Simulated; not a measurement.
Question: All-electron atom: Pa XXVII in [Kr] 4d10 4f14 5s2 5p3. Calculated with a radial shooting solver on a logarithmic mesh with Libxc functionals: non-relativistic Kohn-Sham, LDA (Slater exchange, Perdew-Wang correlation), spin-unpolarised, spherical densities, point nucleus; relativity is left out, which matters for an element this heavy. Some entries of the table are withheld. Estimate them.

orbital,occ.,eigenvalue (eV),<r^2> (bohr^2)
1s,2,-98809.32,0.0003692
2s,2,(1),(2)
2p,6,-17091.74,0.004164
3s,2,-4909.738,0.03419
3p,6,-4639.284,0.03119
3d,10,-4133.379,0.02360
4s,2,-1694.151,0.1524
4p,6,-1569.524,0.1526
4d,10,-1337.227,0.1506
4f,14,-1016.122,0.1393
5s,2,(3),0.5502
5p,3,-746.1109,(4)

Answer: 
(1) 2s eigenvalue (eV): -17644.86
(2) 2s <r^2> (bohr^2): 0.005672
(3) 5s eigenvalue (eV): -799.1428
(4) 5p <r^2> (bohr^2): 0.5771

The calculation behind this took 0.09 s of wall time on one thread (processor not recorded).
